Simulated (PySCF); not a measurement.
## Correlation energy of Kr⁺ (krypton, charge +1)

[Ar] 3d10 4s1 4p6, 2S determinant (an excited configuration). Calculation: PySCF 2.14, in x2c-QZVPPall (11s8p5d4f1g, 97 functions); scalar relativity by spin-free X2C-1e. Frozen: [Ar] 3d10; 7 electrons correlated.

```
  level  correlation energy (mhartree)
   CCSD                        -308.07
    (T)                         -32.81
CCSD(T)                        -340.88
```

Diagnostics: T1 = 0.014, D1 = 0.0295, largest double amplitude 0.218.

A double-excitation amplitude exceeds 0.15, a sign of near-degeneracy.

Cost of the coupled-cluster step: about 20 core-seconds, for 7 correlated electrons.

Iterations:

```
CC2 = 0
CCSD nocc = (np.int64(4), np.int64(3)), nmo = (83, 83)
frozen orbitals [[0, 1, 2, 3, 4, 5, 6, 7, 8, 9, 10, 11, 12, 13], [0, 1, 2, 3, 4, 5, 6, 7, 8, 9, 10, 11, 12, 13]]
max_cycle = 100
direct = 0
conv_tol = 1e-08
conv_tol_normt = 1e-06
diis_space = 8
diis_start_cycle = 0
Init t2, MP2 energy = -0.242231128801805
Init E_corr(UCCSD) = -0.242231128805131
cycle = 1  E_corr(UCCSD) = -0.272027486163972  dE = -0.0297963574  norm(t1,t2) = 0.140891
cycle = 2  E_corr(UCCSD) = -0.288636673848569  dE = -0.0166091877  norm(t1,t2) = 0.0877187
cycle = 3  E_corr(UCCSD) = -0.309499217842537  dE = -0.020862544  norm(t1,t2) = 0.05256
cycle = 4  E_corr(UCCSD) = -0.306776132896288  dE = 0.00272308495  norm(t1,t2) = 0.00524488
cycle = 5  E_corr(UCCSD) = -0.30854466788031  dE = -0.00176853498  norm(t1,t2) = 0.00373557
cycle = 6  E_corr(UCCSD) = -0.30812133455664  dE = 0.000423333324  norm(t1,t2) = 0.00143415
cycle = 7  E_corr(UCCSD) = -0.308111503311058  dE = 9.83124558e-06  norm(t1,t2) = 0.000317394
cycle = 8  E_corr(UCCSD) = -0.308061892415731  dE = 4.96108953e-05  norm(t1,t2) = 0.000110481
cycle = 9  E_corr(UCCSD) = -0.308075456398163  dE = -1.35639824e-05  norm(t1,t2) = 3.13725e-05
cycle = 10  E_corr(UCCSD) = -0.308074018642344  dE = 1.43775582e-06  norm(t1,t2) = 4.17464e-06
cycle = 11  E_corr(UCCSD) = -0.308073926366815  dE = 9.22755293e-08  norm(t1,t2) = 2.56817e-07
cycle = 12  E_corr(UCCSD) = -0.308073942023144  dE = -1.56563292e-08  norm(t1,t2) = 5.07757e-08
cycle = 13  E_corr(UCCSD) = -0.308073940702033  dE = 1.32111144e-09  norm(t1,t2) = 5.32407e-09
UCCSD converged
E(UCCSD) = -2787.445701475993  E_corr = -0.3080739407020326
UCCSD(T) correction = -0.0328067578512356
```
